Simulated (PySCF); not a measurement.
**Rn (radon, neutral) across methods**

[Xe] 4f14 5d10 6s2 6p5 7s1, high-spin 3P determinant (an excited configuration). All numbers are calculated (PySCF 2.14, scalar relativity by spin-free X2C-1e, in aug-cc-pwCVTZ-DK3).

```json
{"method": "PBE", "E (hartree)": "-23559.72", "mean ε 6p α (eV)": "-10.848", "mean ε 6p β (eV)": "-10.075", "mean ε 7s α (eV)": "-1.899", "Σ⟨r²⟩ (bohr²)": "92.23", "⟨S²⟩": "2.002"}
{"method": "UHF", "E (hartree)": "-23552.90121", "mean ε 6p α (eV)": "-15.217", "mean ε 6p β (eV)": "-14.099", "mean ε 7s α (eV)": "-3.243", "Σ⟨r²⟩ (bohr²)": "93.74", "⟨S²⟩": "2.009"}
{"method": "r2SCAN", "E (hartree)": "-23559.49", "mean ε 6p α (eV)": "-11.353", "mean ε 6p β (eV)": "-10.496", "mean ε 7s α (eV)": "-1.950", "Σ⟨r²⟩ (bohr²)": "92.74", "⟨S²⟩": "2.006"}
{"method": "LDA", "E (hartree)": "-23545.69", "mean ε 6p α (eV)": "-11.004", "mean ε 6p β (eV)": "-10.279", "mean ε 7s α (eV)": "-2.039", "Σ⟨r²⟩ (bohr²)": "91.97", "⟨S²⟩": "2.001"}
```

(1) Estimate the same row for PBE0.

Spin-orbit coupling, absent here, splits the open shell strongly. The outer electron is Rydberg-like, and this basis confines it to a smaller radius and binds it less than a complete one would.

## Answers

(1) E (hartree) = -23559.32; mean ε 6p α (eV) = -12.183; mean ε 6p β (eV) = -11.336; mean ε 7s α (eV) = -2.347; Σ⟨r²⟩ (bohr²) = 92.32; ⟨S²⟩ = 2.003.
